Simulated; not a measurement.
```yaml
crystal:
  periodic: [false, false, false]
  atoms:
    - {symbol: Si, position_ang: [-1.712184, 0.565649, -2.890894]}
    - {symbol: Si, position_ang: [-1.604046, 0.547488, 1.595319]}
    - {symbol: Si, position_ang: [0.504334, -1.503369, -2.876020]}
    - {symbol: Si, position_ang: [0.490509, -1.468647, 1.759007]}
    - {symbol: Si, position_ang: [0.649220, 0.619710, -0.713143]}
    - {symbol: Si, position_ang: [0.671565, 0.650241, 4.011411]}
    - {symbol: C, position_ang: [-0.511043, -0.674749, -3.711955]}
    - {symbol: C, position_ang: [-0.442722, -0.500535, 0.547206]}
    - {symbol: C, position_ang: [-0.587683, 1.619332, -1.878617]}
    - {symbol: C, position_ang: [-0.733062, 1.677332, 2.881835]}
    - {symbol: C, position_ang: [1.693995, -0.524734, -1.740995]}
    - {symbol: C, position_ang: [1.604368, -0.525981, 2.884238]}
    - {symbol: H, position_ang: [-2.638116, -0.100304, -2.143622]}
    - {symbol: H, position_ang: [-2.310630, 1.544842, -3.859018]}
    - {symbol: H, position_ang: [-2.528081, -0.293794, 2.408924]}
    - {symbol: H, position_ang: [-2.522428, 1.719047, 0.811829]}
    - {symbol: H, position_ang: [-0.161177, -2.758027, -2.001787]}
    - {symbol: H, position_ang: [1.413820, -2.491681, -3.842855]}
    - {symbol: H, position_ang: [-0.237575, -2.456471, 2.356267]}
    - {symbol: H, position_ang: [1.526810, -2.477836, 0.840491]}
    - {symbol: H, position_ang: [1.503981, 1.506120, 0.272550]}
    - {symbol: H, position_ang: [-0.163946, -0.271971, 4.841543]}
    - {symbol: H, position_ang: [1.555478, 1.599325, 4.646207]}
    - {symbol: H, position_ang: [-1.179826, -1.433573, -4.566643]}
    - {symbol: H, position_ang: [0.014226, 0.070620, -4.599524]}
    - {symbol: H, position_ang: [-1.118432, -1.010144, 0.016146]}
    - {symbol: H, position_ang: [-1.225341, 2.295879, -1.080054]}
    - {symbol: H, position_ang: [0.210831, 2.178144, -2.364538]}
    - {symbol: H, position_ang: [-1.305071, 2.344283, 3.523499]}
    - {symbol: H, position_ang: [0.151768, 2.343027, 2.235364]}
    - {symbol: H, position_ang: [2.313224, -1.141934, -1.291092]}
    - {symbol: H, position_ang: [2.312087, 0.098485, -2.404275]}
    - {symbol: H, position_ang: [2.236346, -1.278094, 3.521980]}
    - {symbol: H, position_ang: [2.222952, -0.013510, 2.404746]}
basis:
  gaussian: {orbitals: def2-SVP}
hamiltonian: {xc: {name: B3LYP}}
```

```sh
$ dft run in.yaml --threads 2 --pin off --events-out ev --progress --plain --max-ram 32768MiB --backend cuda --devices 0, --max-vram 18GiB
```

It prints (some lines left out):

```
Functional definition: B3LYP
3400 factors; their error is unknown
mean field evaluation 1: about -53798.1663 eV, gradient 1.1e2 eV
mean field evaluation 2: about -53772.6849 eV, gradient 1.4e2 eV
mean field evaluation 4: about -53825.7623 eV, gradient 6.8e0 eV
mean field evaluation 8: about -53825.8888 eV, gradient 4.9e-1 eV
mean field evaluation 16: about -53826.0522 eV, gradient 6.5e-4 eV
mean field -53826.05216071 eV, -1978.0709322977 hartree, gradient 3.9e-5 eV, S^2 0.000000; 0 other end points of the search recorded, 0 dependent functions left out
reference -53826.05261643 eV, -1978.0709490450 hartree; 71, 71 occupied and 231, 231 virtual orbitals, 3400 factors
Total energy: -53826.05261643 eV, -1978.0709490450 hartree
```

It took 4.8 s on 2 threads of AMD EPYC 7R13 on a shared host and a share (18 GiB) of an NVIDIA H100 80GB HBM3.

B3LYP takes the VWN-RPA correlation.
